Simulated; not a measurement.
Reactions of `O=[C]([SiH3])[GeH2][F]`.

Gas-phase electronic energies from the program, PBE0-D4/def2-TZVP geometries. CBS: MP2 limit from def2 TZ/QZ plus the TZ coupled-cluster correction, frozen cores. This one scheme is used for every species, atoms too. No spin–orbit coupling; open shells (•) take unrestricted orbitals. Spin–orbit coupling would lower the free atoms: a little for C, F, O, Si; clearly for Ge. Bonds to Ge are less sure, by a few kJ/mol each and by 10 to 20 or more in all where they break to atoms, as the def2 sets lack core-valence functions. Scalar relativity is left out up to krypton. Each species was taken in one conformer, which may not be the lowest.

```json
{"reaction": "`O=[C]([SiH3])[GeH2][F]` + H₂S → `O=C([SiH3])S` + `[F][GeH3]`", "HF/CBS(def2) (kJ/mol)": "-26", "MP2/CBS(def2) (kJ/mol)": "-34"}
{"reaction": "`O=[C]([SiH3])[GeH2][F]` → C• + F• + Ge• + 5 H• + O• + Si•", "HF/CBS(def2) (kJ/mol)": "2353", "MP2/CBS(def2) (kJ/mol)": "3401"}
{"reaction": "`O=[C]([SiH3])[GeH2][F]` + NH₃ → `NC(=O)[SiH3]` + `[F][GeH3]`", "HF/CBS(def2) (kJ/mol)": "-77", "MP2/CBS(def2) (kJ/mol)": "-60"}
{"reaction": "`O=[C]([SiH3])[GeH2][F]` + CH₄ → `C[C](=O)[GeH2][F]` + SiH₄", "HF/CBS(def2) (kJ/mol)": "-17", "MP2/CBS(def2) (kJ/mol)": "-7"}
{"reaction": "`O=[C]([SiH3])[GeH2][F]` → `F[C@H]1O[Si@H]1[GeH3]`", "HF/CBS(def2) (kJ/mol)": "88", "MP2/CBS(def2) (kJ/mol)": "49"}
```

Question: Give the CCSD(T)/CBS values in the same order. (Estimate.)

Answer: The calculation gave: -27, 3347, -55, -6, 51 kJ/mol.

Largest T1 diagnostic: 0.017, for `O=C([SiH3])S`.

Wall times of runs on species here (3 to 10 atoms): PBE0-D4/def2-TZVP relaxation (10 runs), 0.6 s to 1.9 min each; PBE0-D4/def2-TZVP vibrational analysis (9 runs), 1.7 s to 3 min each. They ran on 2 to 4 threads of AMD EPYC 7R13 or Arm Neoverse V1 (where recorded). Some hosts were shared with other jobs. The program was a development build.
